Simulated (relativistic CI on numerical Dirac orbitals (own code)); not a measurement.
Bk⁵⁸⁺: q coefficients and field-shift factors

These numbers are calculated, not measured: Dirac-Coulomb-Breit CI, KLI orbitals optimised for each configuration, derivatives by finite differences, unscaled Slater integrals, QED left out (own radial code, finite nucleus).

Configurations in the expansion (outside the closed core [Ar] 3d10): 4s2 4p6 4d3, 4s2 4p6 4d2 4f, 4s2 4p5 4d4, 4s2 4p6 4d 4f2, 4s 4p6 4d4, 4p6 4d5, 4s2 4p6 4d 4f 5s, 4s2 4p6 4d2 5s. Levels of other configurations are missing.

With x = (α/α₀)² − 1 an excitation energy changes as ω = ω₀ + qx; K = 2q/ω₀ is the relative enhancement. Terms are leading LS components, so labels can repeat. The field-shift factor is F = δν/δ⟨r²⟩ for the transition from the lowest level.

Lowest level 4s2 4p6 4d3 2D_3/2.

```csv
Level,ω₀ (cm⁻¹),q (cm⁻¹),F (GHz/fm²)
4s2 4p6 4d3 4F_5/2,580408,645900,65.6
4s2 4p6 4d3 4P_3/2,605828,644000,64.7
4s2 4p6 4d3 4P_1/2,632488,645100,63.5
4s2 4p6 4d3 2H_9/2,633021,641300,67.7
4s2 4p6 4d3 2G_7/2,633850,646800,66
4s2 4p6 4d3 2D_5/2,747289,655300,66.3
4s2 4p6 4d3 4F_7/2,1201946,1.29e+06,132
4s2 4p6 4d3 4F_9/2,1229343,1.291e+06,133
4s2 4p6 4d3 4P_3/2,1245599,1.293e+06,129
4s2 4p6 4d3 2P_1/2,1260992,1.294e+06,130
4s2 4p6 4d3 4P_5/2,1262897,1.289e+06,127
4s2 4p6 4d3 2H_11/2,1276570,1.288e+06,135
4s2 4p6 4d3 2F_7/2,1313268,1.29e+06,130
```

At this charge energies of transitions that change n are usually good to better than 1 %, and those within a shell (Δn = 0) to a few per cent.

(1) Which transition from the lowest level has the largest |K|?

Answers

(1) 4s2 4p6 4d3 4F_5/2 at 580408 cm⁻¹, K = 2.23.
